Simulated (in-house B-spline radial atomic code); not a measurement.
Orbital energies and mean radii along the 80-electron series, configuration [Xe] 4f14 5d10 6s2. The effective charge is n√(-2ε), a non-relativistic measure. Computed with an all-electron radial atomic-structure program (B-spline basis): Dirac-Hartree-Fock, average of the configuration, finite nuclei.

```
  ion   Z  energy of 4f7/2 (Eh)  mean radius of 4f7/2 (bohr)  energy of 5d5/2 (Eh)  mean radius of 5d5/2 (bohr)  energy of 4f5/2 (Eh)  mean radius of 4f5/2 (bohr)  energy of 5d3/2 (Eh)  mean radius of 5d3/2 (bohr)  effective charge of 4f7/2
   Hg  80               -4.3117                      0.48315              -0.57465                       1.4987               -4.4729                      0.47672              -0.65007                       1.4312                     11.746
  Tl+  81               -5.2815                      0.46861               -1.0733                       1.3874               -5.4575                      0.46236               -1.1612                       1.3334                         13
 Pb2+  82               -6.3581                      0.45504               -1.6494                       1.2995               -6.5499                      0.44895               -1.7515                       1.2536                     14.264
 Bi3+  83               -7.5281                      0.44234               -2.2913                       1.2271               -7.7367                       0.4364               -2.4092                       1.1865                     15.521
 Po4+  84                     ?                            ?                     ?                            ?                     ?                            ?                     ?                            ?                          ?
 At5+  85                     ?                            ?                     ?                            ?                     ?                            ?                     ?                            ?                          ?
 Rn6+  86               -11.535                      0.40865               -4.5601                       1.0649                 -11.8                      0.40303               -4.7336                       1.0333                     19.212
 Fr7+  87               -13.024                      0.39866               -5.4209                       1.0228               -13.311                      0.39312               -5.6158                      0.99304                     20.415
 Ra8+  88               -14.585                       0.3892                -6.331                      0.98476               -14.895                      0.38374               -6.5488                      0.95652                     21.604
 Ac9+  89                     ?                            ?                     ?                            ?                     ?                            ?                     ?                            ?                          ?
Th10+  90               -17.921                      0.37171               -8.2945                      0.91846               -18.279                      0.36636               -8.5626                      0.89255                     23.947
Pa11+  91               -19.692                      0.36359               -9.3461                      0.88926               -20.077                      0.35829               -9.6417                      0.86426                     25.103
```

Task: Fill in the row of Po4+.

Result: energy of 4f7/2 (Eh): -8.784; mean radius of 4f7/2 (bohr): 0.43043; energy of 5d5/2 (Eh): -2.9929; mean radius of 5d5/2 (bohr): 1.1655; energy of 4f5/2 (Eh): -9.0104; mean radius of 4f5/2 (bohr): 0.4246; energy of 5d3/2 (Eh): -3.1279; mean radius of 5d3/2 (bohr): 1.1288; effective charge of 4f7/2: 16.766.

Task: Fill in the row of At5+.

Result: energy of 4f7/2 (Eh): -10.121; mean radius of 4f7/2 (bohr): 0.41922; energy of 5d5/2 (Eh): -3.7501; mean radius of 5d5/2 (bohr): 1.1121; energy of 4f5/2 (Eh): -10.366; mean radius of 4f5/2 (bohr): 0.4135; energy of 5d3/2 (Eh): -3.9036; mean radius of 5d3/2 (bohr): 1.0782; effective charge of 4f7/2: 17.996.

Task: Fill in the row of Ac9+.

Result: energy of 4f7/2 (Eh): -16.218; mean radius of 4f7/2 (bohr): 0.38023; energy of 5d5/2 (Eh): -7.2892; mean radius of 5d5/2 (bohr): 0.95016; energy of 4f5/2 (Eh): -16.552; mean radius of 4f5/2 (bohr): 0.37483; energy of 5d3/2 (Eh): -7.5313; mean radius of 5d3/2 (bohr): 0.92318; effective charge of 4f7/2: 22.781.

Task: How does the screening of 4f7/2 change?

Result: Z less the effective charge goes from 68.25 at Z = 80 to 65.90 at Z = 91; as the effective charge is taken from the energy by the non-relativistic formula, relativistic binding enters this too.

Run times: 12 timed runs behind this needed 1.5 to 2.4 s of wall time each (median 1.8 s), on one thread (processor not recorded).
